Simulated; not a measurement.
All-electron atom: Ar3+ in [Ne] 3s2 3p2 4f1 (not the ground configuration).

Calculated with a radial shooting solver on a logarithmic mesh with Libxc functionals: non-relativistic Kohn-Sham, LDA (Slater exchange, Perdew-Zunger correlation), spin-polarised, spherical densities, point nucleus; open shells are filled with parallel spins first.

Energy parts (eV):
total: -14182.124
kinetic: 14159.479
electron-nucleus: -32969.231
Hartree: 5374.865
exchange-correlation: -747.237

Orbitals (lengths in bohr, moments of r in powers of bohr; r(max) is where P^2 peaks):
orbital	occ.	eigenvalue (eV)	<r^2>	r(max)	<r>	<r^4>
1s up	1	-3160.295	0.01003	0.05668	0.08641	0.0002584
1s down	1	-3159.686	0.01003	0.05667	0.08640	0.0002583
2s up	1	-354.3322	0.2059	0.3409	0.4167	0.07570
2s down	1	-353.6765	0.2053	0.3410	0.4162	0.07510
2p up	3	-290.8238	0.1758	0.2805	0.3763	0.06508
2p down	3	-290.0180	0.1753	0.2807	0.3759	0.06447
3s up	1	-75.1069	1.814	1.117	1.260	5.096
3s down	1	-71.9684	1.833	1.117	1.265	5.232
3p up	2	-59.4900	2.072	1.165	1.338	6.947
3p down	0	-56.4433	2.108	1.167	1.348	7.242
3d up	0	-36.6090	2.699	1.210	1.506	13.45
3d down	0	-33.8511	2.803	1.218	1.531	14.69
4s up	0	-26.2161	9.833	2.774	2.958	137.9
4s down	0	-24.5067	10.09	2.797	2.993	146.1
4p up	0	-21.8469	12.02	3.070	3.265	207.4
4p down	0	-20.2104	12.50	3.106	3.325	226.4
4f up	1	-12.2208	18.68	3.625	4.073	531.2
4f down	0	-10.8968	21.37	3.817	4.347	704.3
5f up	0	-6.9110	62.00	7.611	7.343	5537
5f down	0	-6.4260	71.21	8.184	7.871	7282

The highest occupied level is 4f up at -12.221 eV. The configuration is held as typed, so some empty levels lie below it. Virial ratio -V/T = 2.00160. Spin moment in Bohr magnetons: 3. Summed over all electrons, <r^2> = 27.96 bohr^2, which gives a Langevin (diamagnetic) susceptibility term of -22.1 x 10^-6 cm^3/mol. The spin density at the nucleus is -0.2713 e/bohr^3 (1s -0.3505, 2s -0.0559, 3s 0.1351), a Fermi contact field of -14.2 T. The density falls to 0.001 e/bohr^3 at r = 4.43 bohr.

Time and hardware: the calculation behind this took 0.13 s of wall time on one thread (processor not recorded).
